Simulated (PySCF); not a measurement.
Work out the structure from these simulated measurements.

Formula: C2H6InN.

* UV, strongest line: among the 10 lowest singlet transitions: S6/S7/S8 at 6.85 eV (181 nm, f = 0.423 summed over these states) [TDDFT CAM-B3LYP/def2-SVPD]
* 1H NMR: chemical shifts (computed TMS as zero) by class: 5.32 (3 H), 2.07 (3 H) ppm [GIAO KT2/pcSseg-1 (def2-TZVP on In)]
* Rotational structure: rotational constants A, B, C: 41.102, 1.037, 1.037 GHz [PBE0-D3(BJ)/def2-SVP]
* UV, first state: lowest singlet excitation: 6.16 eV (201 nm, f = 0.010 summed over 2 states within 0.01 eV) [TDDFT CAM-B3LYP/def2-SVPD]
* Triplet: lowest triplet excitation (Tamm–Dancoff): 5.70 eV [TDA CAM-B3LYP/def2-SVPD]
* Valence photoelectron: vertical ionisation energy: 9.44 eV [ΔSCF CAM-B3LYP/def2-SVPD]
* 13C NMR: chemical shifts (computed TMS as zero) by class: 113.2 (1 C), 1.9 (1 C) ppm [GIAO KT2/pcSseg-1 (def2-TZVP on In)]
* Dipole: 7.32 D [CAM-B3LYP/def2-SVPD]
* Polarisability: 74.8 au [CAM-B3LYP/def2-SVPD]

The electronic properties come from PySCF, for the isolated species, density fitting. Levels stand in brackets. Geometry: PBE0-D3(BJ)/def2-SVP; no solvent, vibrations or thermal averaging. Atoms past krypton carry effective core potentials; spin–orbit coupling is left out. NMR values are class means; diastereotopic atoms form classes of their own.

Problem. Propose a structure and show how it fits.

Solution. 2 carbons fall into 2 classes; from least to most shielded: carbon bonded to C and N (113.2 ppm), carbon bonded to C and 3 H (1.9 ppm). Hydrogen classes from least to most shielded: 3 H on an indium bonded to N and 3 H (5.32 ppm), 3 H on a carbon bonded to C and 3 H (2.07 ppm). By its constants the optimised geometry is a nearly prolate symmetric top. Structure: In(NCMe)H3, `[H][In]([H])([H])<-[N]#CC`. The assignments are read from this structure; whether some other isomer fits the data as well wasn't checked. NMR values of atoms bound to In lack the spin–orbit term that these neighbours bring.

Wall time of the runs with 10 atoms in the input: KT2/pcSseg-1 In:def2-TZVP NMR shielding, 13 s; PBE0-D3(BJ)/def2-SVP geometry optimisation, 19 s; TDDFT CAM-B3LYP/def2-SVPD, 48 s. They ran on one thread (processor not recorded). This isn't a like-for-like benchmark.
